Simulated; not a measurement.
Reactions of C$_{2}$H$_{7}$AlFN (`C[NH][Al]([CH3])[F]`).

Isolated molecules relaxed with PBE0-D4/def2-TZVP; ΔE leaves out vibrations. CCSD(T)/CBS adds triple-zeta CCSD(T) − MP2 to the extrapolated MP2 energy (def2 sets, frozen cores). This one scheme is used for every species. Functionals use def2-TZVPP. def2 core potentials past Kr. For In outer-core shells are correlated without core-valence functions, which leaves a few kJ/mol of doubt a bond. One conformer a species, not always the lowest.

```tsv
reaction	ωB97M-V (kcal/mol)	PBE-D4 (kcal/mol)	PBE0-D4 (kcal/mol)	CCSD(T)/CBS(def2) (kcal/mol)
`C[NH][Al]([CH3])[F]` + `CO[SiH](S)Cl` → `C[O][Al]([CH3])[F]` + `CN[SiH](S)Cl`	-3.0	-3.4	-3.4	-2.8
`C[NH][Al]([CH3])[F]` + H–F → `C[NH][Al]([F])[F]` + CH₄	-43.0	-40.8	-41.4	-43.3
`C[NH][Al]([CH3])[F]` + HCl → `C[NH][Al]([F])[Cl]` + CH₄	-38.4	-36.9	-38.2	-38.9
`C[NH][Al]([CH3])[F]` + CH₃SH → `C[S][Al]([CH3])[F]` + CH₃NH₂	-3.1	-4.6	-4.6	-3.5
`C[NH][Al]([CH3])[F]` + `[SiH3]S` → `[CH3][Al]([F])[S][SiH3]` + CH₃NH₂	-6.9	-7.9	-8.4	-7.3
`C[NH][Al]([CH3])[F]` + `N[SiH3]` → `[CH3][Al]([F])[NH][SiH3]` + CH₃NH₂	-3.4	-3.1	-3.4	-3.7
`C[NH][Al]([CH3])[F]` + `C=CC(C)=O` → `C[C](=O)[Al]([CH3])[F]` + `C=CNC`	35.0	31.2	33.5	36.9
`C[NH][Al]([CH3])[F]` + `CB(C)CO` → `[CH3][Al]([F])[CH2]O` + `CNB(C)C`	-4.3	-5.9	-4.8	-3.9
`C[NH][Al]([CH3])[F]` + `[OH][InH][CH2][SiH3]` → `[CH3][Al]([F])[CH2][SiH3]` + `C[NH][InH][OH]`	15.0	14.2	14.7	15.1
`C[NH][Al]([CH3])[F]` + `[CH3][Al]([Cl])[BH]O` → `[CH3][Al]([F])[BH]O` + `C[NH][Al]([CH3])[Cl]`	0.0	0.1	0.2	0.1
```

Largest T1 diagnostic: 0.016, for `C[NH][InH][OH]`.

Wall-clock times of runs on species here (2 to 15 atoms): PBE-D4/def2-TZVPP single point (28 runs), 0.2 to 6 s each on 2 to 4 threads; CCSD(T)/def2-TZVPP single point (28 runs), 0.25 s to 15 min each on 2 to 4 threads, plus one NVIDIA H100 GPU for 2 of the runs. They ran on various AMD EPYC, Arm Neoverse and Intel Xeon processors (where recorded). Some hosts and some GPUs were shared with other jobs. The program was a development build.
